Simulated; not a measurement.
The numbers below are computed, except where a source is named.
Species: Pu32+. Configuration: [Kr] 4d10 4f14 5s2.

Code: a radial shooting solver on a logarithmic mesh with Libxc functionals. Model: Dirac Kohn-Sham, PBE, spin-unpolarised, spherical densities, finite nucleus; Fermi nuclear charge, rms radius 5.8948 fm.

Energy parts (eV):
total: -794617.81
kinetic: 985444.27
electron-nucleus: -2000490.85
Hartree: 232968.47
exchange-correlation: -12539.69

Orbitals (lengths in bohr, moments of r in powers of bohr; r(90%) holds 90 % of the orbital's charge):
orbital  occ.  eigenvalue (eV)      <r>  r(90%)       <r^4>  <1/r>
1s1/2       2        -122851.3  0.01323  0.0246   1.750e-07  127.3
2s1/2       2        -23913.85  0.05468  0.0867  0.00002344  32.36
2p1/2       2        -23141.23  0.04411  0.0749  0.00001328  32.36
2p3/2       4        -18876.41  0.05461  0.0888  0.00002599  23.37
3s1/2       2        -6771.281   0.1423   0.210   0.0008278  11.77
3p1/2       2        -6413.846   0.1334   0.202   0.0006969  11.69
3p3/2       4        -5422.199   0.1522   0.228    0.001134  9.309
3d3/2       4        -4851.629   0.1310   0.204   0.0007115  9.214
3d5/2       6        -4652.230   0.1365   0.211   0.0008170  8.744
4s1/2       2        -2410.141   0.3065   0.438     0.01604  5.092
4p1/2       2        -2246.230   0.3038   0.440     0.01609  4.991
4p3/2       4        -1978.893   0.3390   0.488     0.02448  4.181
4d3/2       4        -1716.463   0.3329   0.491     0.02455  4.016
4d5/2       6        -1666.687   0.3430   0.505     0.02742  3.855
4f5/2       6        -1322.348   0.3248   0.497     0.02507  3.623
4f7/2       8        -1308.666   0.3294   0.503     0.02634  3.563
5s1/2       2        -1158.175   0.5873   0.819      0.2000  2.510
5p1/2       0        -1087.236   0.5980   0.838      0.2183  2.433
5p3/2       0        -1001.105   0.6491   0.907      0.3004  2.154
5d3/2       0        -889.2346   0.6720   0.949      0.3559  2.033
5d5/2       0        -873.0542   0.6855   0.967      0.3844  1.979
5f5/2       0        -736.2034   0.7177    1.03      0.4859  1.812
5f7/2       0        -731.8426   0.7231    1.04      0.4998  1.795
6s1/2       0        -690.8663   0.9629    1.32       1.403  1.516

The highest occupied level is 5s1/2 at -1158.2 eV. The density falls to 0.001 e/bohr^3 at r = 1.26 bohr. For comparison, the ionisation energy in NIST's Atomic Spectra Database is 1180 eV (theoretical). In exact Kohn-Sham theory the highest level is minus the ionisation energy; the functional's error, spin-orbit coupling or QED terms that a run lacks, the filling of open shells and the uncertainty of a tabulated value can all part the two.

Run time: the run behind this took 0.15 s on one thread of Intel Xeon Platinum 8488C. The host was shared with other jobs, which can slow a run.
